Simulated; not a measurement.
System: difluoro(dimethyl)silane, C$_{2}$H$_{6}$F$_{2}$Si, charge 0, multiplicity 1. 
Geometry from a B3LYP-D3(BJ)/def2-TZVP optimisation:
SMILES: F[Si](C)(C)F
```xyz
11

Si     0.0009     0.0310    -0.0062
F      0.0726     1.2283     1.0557
F     -0.0176     0.7265    -1.4492
C     -1.5897    -0.8810     0.2337
C      1.5371    -0.9873     0.1424
H     -2.4411    -0.2061     0.1292
H     -1.6335    -1.3313     1.2275
H     -1.6958    -1.6782    -0.5048
H      1.6080    -1.4415     1.1328
H      1.5457    -1.7885    -0.5995
H      2.4249    -0.3716    -0.0129
```
Charge 0, spin multiplicity 1.

Quantity: vertical ionisation energy (to the doublet state of charge +1; each state is the SCF solution reached for its spin), in eV. Cores are frozen in the correlated levels unless marked. UHF or UKS for open shells. Spin-orbit coupling is left out. No relativistic terms. Basis-set limits of correlation are two-point, X^-3; Hartree-Fock from the larger set. The bracket is a focal-point correction in the basis named.

RI-MP2/CBS(aug-cc-pV(T+d)Z,aug-cc-pV(Q+d)Z)+[CCSD(T)-MP2]/aug-cc-pV(T+d)Z gives 11.65 eV.

Question: Another calculation gave 11.15 eV. Which level was it?
(A) SVWN5/def2-TZVPD
(B) PBE/def2-TZVPD
(C) wB97M-V/def2-TZVPD
(D) B3LYP/def2-TZVPD

Answer: D, B3LYP/def2-TZVPD. The others give 11.36 (wB97M-V), 10.93 (SVWN5), 10.74 (PBE) eV.
